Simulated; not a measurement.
Starting geometry of a relaxation: LiO4, start arrangement: trapezoid, atoms in the order O-O-Li-O-O.

```xyz
5

O     -1.7031    -0.5927     0.0000
O     -0.8516     0.8890     0.0000
Li     0.0000    -0.5927     0.0000
O      0.8516     0.8890     0.0000
O      1.7031    -0.5927     0.0000
```
Charge 0, spin multiplicity 2.

Q: Describe the outcome of relaxing it with B3LYP (VWN5)-D3(BJ)/def2-TZVP, unrestricted.

A: After 29 energy evaluations the energy has fallen by 124.7 kcal/mol and the atoms rearrange to a network that is planar, 6 bonds (1 Li with 4 neighbours, 4 O with 2 neighbours). Against the start: Newly counted as bonds: O1–O2 (1.71 → 1.25 Å), O4–O5 (1.71 → 1.29 Å). The end point (C2v): minimum.

Final geometry:
```xyz
5

O     -1.8211    -0.5969    -0.1110
O     -1.8071     0.6386     0.0909
Li     0.0571    -0.0017     0.0002
O      1.7917     0.6169     0.1131
O      1.7794    -0.6570    -0.0932
```

<S²> is 1.77 against 0.75 for a pure state, so the energy is that of a mixture of spin states. The multiplicity was held at 2; other spin states were not compared, and one may lie lower. Bonds are judged by distance (1.2 times the sum of covalent radii, 1.32 for bridging hydrogen, 1.5 where pieces are held stiffly; atoms across a flat four-ring of two O, N, S or halogen bridges, and doubly bridged s-block atoms, are not joined).
